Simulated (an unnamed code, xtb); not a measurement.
One start relaxed at several levels (xtb for GFN2-xTB, else the unnamed code in def2-TZVP with def2 ECPs; correlated levels with the program's default frozen cores; the unnamed code runs restricted): [TeCl3]+ (intended: SMILES Cl[Te+](Cl)Cl), every atom displaced at random, sigma 0.10 A.

```xyz
4

Te    -0.5761     0.4024     0.3706
Cl     0.3764     1.0682    -1.9170
Cl     1.4667     0.1550     1.4544
Cl    -1.2670    -1.6257     0.0920
```
Charge +1, spin multiplicity 1.

MP2 started from a stationary point reached with PBE0/def2-TZVP with def2 ECPs. Bonds are judged by distance (1.2 times the sum of covalent radii, 1.32 for bridging hydrogen, 1.5 where pieces are held stiffly; atoms across a flat four-ring of two O, N, S or halogen bridges, and doubly bridged s-block atoms, are not joined).

```csv
level,first stationary point,lowering from it (kcal/mol),final structure,point group,Cl–Te bonds (Å),lowest mode (cm⁻¹),"rough cost (core-s, shared machine)"
GFN2-xTB,minimum,0.0,same bonds,C3v,2.279,108,-
PBE,minimum,0.0,same bonds,C3v,2.288,124,100
PBE0,minimum,0.0,same bonds,C3v,2.257,135,200
MP2,minimum,0.0,same bonds,C3v,?,?,400 (from a pre-relaxed start)
```

**Question.** Estimate the withheld MP2 entries.

**Answer.** 
- MP2, Cl–Te bonds (Å): 2.248
- MP2, lowest mode (cm⁻¹): 140
